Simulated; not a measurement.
Cost and result up the ladder for In(OMe2)H3 (C₂H₉InO) (13 atoms). Charge 0, multiplicity 1. Geometry: r2SCAN-D4/def2-SVP.

```
atom    x (Å)    y (Å)    z (Å)
 In1   1.6696   0.8773   0.9195
  O2  -0.3450  -0.1778   0.2388
  C3  -0.2135  -1.4515  -0.3756
  C4  -1.3071   0.6528  -0.3951
  H5   0.5328  -2.0152   0.1993
  H6   0.1237  -1.3533  -1.4238
  H7  -1.1796  -1.9856  -0.3503
  H8  -1.0248   0.8571  -1.4442
  H9  -2.2996   0.1696  -0.3702
 H10  -1.3438   1.5957   0.1659
 H11   0.8841   2.1692   1.7741
 H12   2.2179   1.1668  -0.7099
 H13   2.2853  -0.5052   1.7715
```

The program on 4 threads of Intel Xeon on a shared host. Times are rough, and most runs start from the orbitals of an earlier one. PBE0-D4/def2-TZVP serves as the yardstick here, not as an exact answer. Differences are given only for rows in sets of like size (and for xTB, whose basis is part of the method), since another set adds its own error. Binding counts from free atoms at the same level (In doublet, O triplet, C triplet, H doublet; other spins of the atoms weren't run), without zero-point energy or a counterpoise term.

In the def2 sets In takes a core potential, while STO-3G treats all electrons; there is no spin–orbit coupling. LC-ωPBE has ω = 0.4 bohr⁻¹. B3LYP takes the VWN-RPA correlation. HSE06 is defined as in plane-wave codes, on full-range PBE exchange. Correlated methods freeze 7 core orbitals; core or outer-core shells of In are correlated, in sets that lack core-valence functions.

Correlated methods converge slowly with the basis.

```tsv
level	functions	wall time	binding energy per atom (eV)	difference from PBE0-D4/def2-TZVP (eV)
HF/STO-3G	51	0.35 s	3.30	–
PBE-D4/def2-SVP	113	0.8 s	3.33	–
PBE0-D4/def2-SVP	113	1.1 s	3.29	–
PBE-D4/def2-TZVP	197	1.4 s	3.31	0.04
revPBE-D4/def2-TZVP	197	1.4 s	3.24	-0.03
BHLYP-D4/def2-TZVP	197	1.9 s	3.21	-0.06
PBE0-D4/def2-TZVP	197	1.9 s	3.27	0.00
LC-ωPBE/def2-TZVP	197	1.9 s	3.28	0.01
B3LYP-D4/def2-TZVP	197	1.9 s	3.28	0.01
HSE06-D4/def2-TZVP	197	2 s	3.27	0.00
r2SCAN-D4/def2-TZVP	197	2.3 s	3.29	0.02
r2SCANh-D4/def2-TZVP	197	2.8 s	3.27	0.00
CCSD(T)/def2-TZVP	197	46 s	3.18	-0.09
```
